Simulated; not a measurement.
Reactions of `FC([SiH3])[SiH2]S`.

Program: an electronic-structure code. Geometries: PBE0-D4/def2-TZVP. ΔE: electronic, gas phase. CCSD(T)/CBS is the MP2 limit (def2-TZVPP, def2-QZVPP) plus CCSD(T) − MP2 in def2-TZVPP, frozen cores. This one scheme is used for every species. DFT in def2-TZVPP. One conformer a species, not always the lowest.

```json
{"reaction": "`FC([SiH3])[SiH2]S` + `[NH2][Al]([NH2])[OH]` → `N[SiH2]C(F)[SiH3]` + `[NH2][Al]([OH])[SH]`", "B2PLYP (kJ/mol)": "-19"}
{"reaction": "`FC([SiH3])[SiH2]S` + `[OH][Al]([OH])[SH]` → `[OH][Al]([SH])[O][SiH3]` + `FC[SiH2]S`", "B2PLYP (kJ/mol)": "-129"}
{"reaction": "`FC([SiH3])[SiH2]S` + `OCS` → `OCS[SiH2]S` + `FC[SiH3]`", "B2PLYP (kJ/mol)": "-83"}
{"reaction": "`FC([SiH3])[SiH2]S` + `OCO` → `OCO[SiH2]S` + `FC[SiH3]`", "B2PLYP (kJ/mol)": "-109"}
{"reaction": "`FC([SiH3])[SiH2]S` + `F[SiH2]O[SiH](F)F` → `F[SiH](F)O[SiH2]S` + `F[SiH2]C(F)[SiH3]`", "B2PLYP (kJ/mol)": "16"}
{"reaction": "`FC([SiH3])[SiH2]S` + `NC=O` → `O=CNC(F)[SiH3]` + `[SiH3]S`", "B2PLYP (kJ/mol)": "28"}
{"reaction": "`FC([SiH3])[SiH2]S` + `BNC` → `BN(C)[SiH2]S` + `FC[SiH3]`", "B2PLYP (kJ/mol)": "-44"}
{"reaction": "`FC([SiH3])[SiH2]S` + `O[SiH2][SiH3]` → `[SiH3][SiH2]O[SiH2]S` + `FC[SiH3]`", "B2PLYP (kJ/mol)": "-129"}
```

(1) Give the CCSD(T)/CBS values in the same order. (An estimate is asked.)

Largest T1 diagnostic: 0.016, for `NC=O`.

Results:

(1) The calculation gave: -18, -122, -83, -105, 18, 31, -45, -127 kJ/mol.

Wall times of runs on species here (6 to 13 atoms): PBE0-D4/def2-TZVPP single point (22 runs), 0.3 to 6.5 s each on 2 to 4 threads; CCSD(T)/def2-TZVPP single point (22 runs), 1.8 s to 16 min each on 2 to 4 threads, plus one NVIDIA H100 GPU for 3 of the runs. They ran on various AMD EPYC, Arm Neoverse and Intel Xeon processors (where recorded). Some hosts and some GPUs were shared with other jobs. The program was a development build.
